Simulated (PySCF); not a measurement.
Order these species by their calculated properties.

Each SMILES stands for a single optimised conformer of the isolated species, non-relativistic unless stated. Electronic properties by PySCF.

The conformers computed, where there is a choice (atom-mapped SMILES and torsion angles):
- `[Cl:1][CH2:2][C@@H:3]1[CH2:4][CH2:5][SiH2:6]1`: Cl1–C2–C3–C4 60°
- `[CH2:1]=[CH:2]/[P:3]=[CH:4]\[C:5]([F:6])([F:7])[F:8]`: C1–C2–P3–C4 -79°, P3–C4–C5–F6 71°
- `[CH2:1]=[CH:2][n:3]1[n:4][cH:5][c:6]([SiH3:7])[n:8]1`: C1–C2–N3–N4 0°
- `[O:1]=[C:2]([Cl:3])/[C:4]([F:5])=[CH:6]/[SiH3:7]`: O1–C2–C4–F5 180°
- `[Cl:1][SiH2:2][CH2:3][CH:4]1[CH2:5][CH2:6]1`: Cl1–Si2–C3–C4 62°, Si2–C3–C4–C5 82°
- `[Cl:1][c:2]1[n:3][n:4][c:5]([CH:6]2[CH2:7][CH2:8]2)[o:9]1`: N4–C5–C6–C7 -146°

Question: Rank by electronic spatial extent ⟨r²⟩ about the centre of nuclear charge, lowest first (wB97X-D/def2-SVPD at GFN2-xTB geometries).
A. `C=CN1N=CC([SiH3])=N1`
B. `C=C/P=C\C(F)(F)F`
C. `ClC[C@@H]1CC[SiH2]1`
D. `O=C(Cl)/C(F)=C/[SiH3]`

Answer: C (888 bohr²), B (1046 bohr²), A (1384 bohr²), D (1423 bohr²).

By how much do the two ends of that ranking differ?

By 535 bohr², between `O=C(Cl)/C(F)=C/[SiH3]` and `ClC[C@@H]1CC[SiH2]1`.

Question: Rank by lowest triplet excitation (Tamm–Dancoff), lowest first (TDA wB97X-D/def2-SVPD at GFN2-xTB geometries).
A. `O=C(Cl)/C(F)=C/[SiH3]`
B. `C=Cn1ncc([SiH3])n1`
C. `C1[C@@H](CCl)[SiH2]C1`
D. `FC(/C=P\C=C)(F)F`

Answer: D (2.84 eV), A (3.33 eV), B (3.66 eV), C (6.39 eV).

Question: Rank by smallest rotational constant, highest first (GFN2-xTB).
A. `C=C/P=C\C(F)(F)F`
B. `ClC[C@@H]1CC[SiH2]1`
C. `Cl[SiH2]CC1CC1`
D. `Clc1nnc(C2CC2)o1`
E. `C=Cn1ncc([SiH3])n1`

Answer: B (1.601 GHz), A (1.115 GHz), C (1.023 GHz), E (0.815 GHz), D (0.710 GHz).

By how much do the two ends of that ranking differ?

By 0.891 GHz, between `ClC[C@@H]1CC[SiH2]1` and `Clc1nnc(C2CC2)o1`.

Question: Rank by lowest singlet excitation, highest first (TDDFT wB97X-D/def2-SVPD at GFN2-xTB geometries).
A. `C=CN1N=CC([SiH3])=N1`
B. `O=C(Cl)/C(F)=C/[SiH3]`
C. `ClC[C@@H]1CC[SiH2]1`
D. `C=C/P=C\C(F)(F)F`

Answer: C (6.94 eV), A (5.36 eV), B (4.44 eV), D (4.13 eV).

Cost: 6 timed runs behind this (inputs of 11 to 15 atoms) needed 28 s to 1.8 min of wall time each (median 38 s), on one thread of Arm Neoverse V1 or Arm Neoverse V2 (where recorded). Some hosts were shared with other jobs, which can slow a run.
